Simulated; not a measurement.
U, configuration [Rn] 5f2 6d2 7s2 (not the ground configuration).

Calculated with a radial shooting solver on a logarithmic mesh with Libxc functionals: scalar-relativistic Kohn-Sham, SCAN, spin-unpolarised, spherical densities, finite nucleus; meta-GGA in the generalised Kohn-Sham scheme; Fermi nuclear charge, rms radius 5.8571 fm.

Energy parts (eV):
part                       energy
total                  -760980.76
kinetic                 893760.42
electron-nucleus      -1924771.55
Hartree                 282901.01
exchange-correlation    -12870.64

Orbitals (lengths in bohr, moments of r in powers of bohr; <r^-3> diverges for s and p1/2):
| orbital | occ. | eigenvalue (eV) | <r^-3> |
|---|---|---|---|
| 1s | 2 | -116050.0 | - |
| 2s | 2 | -21739.89 | - |
| 2p | 6 | -18069.95 | 47520 |
| 3s | 2 | -5508.993 | - |
| 3p | 6 | -4485.688 | 11540 |
| 3d | 10 | -3592.633 | 1279 |
| 4s | 2 | -1415.708 | - |
| 4p | 6 | -1080.086 | 3032 |
| 4d | 10 | -739.8920 | 307.0 |
| 4f | 14 | -380.6524 | 68.40 |
| 5s | 2 | -318.5273 | - |
| 5p | 6 | -215.0170 | 710.9 |
| 5d | 10 | -104.6102 | 59.18 |
| 6s | 2 | -50.8740 | - |
| 6p | 6 | -25.4302 | 118.2 |
| 5f | 2 | -6.0841 | 5.951 |
| 7s | 2 | -4.8862 | - |
| 6d | 2 | -3.0768 | 4.378 |

The highest occupied level is 6d at -3.077 eV. The electron density at the nucleus is 6.763e+06 e/bohr^3 (large components only). Summed over all electrons, <r^2> = 104.5 bohr^2, which gives a Langevin (diamagnetic) susceptibility term of -82.8 x 10^-6 cm^3/mol. The density falls to 0.001 e/bohr^3 at r = 5.32 bohr.

The calculation behind this took 0.17 s of wall time on one thread (processor not recorded).
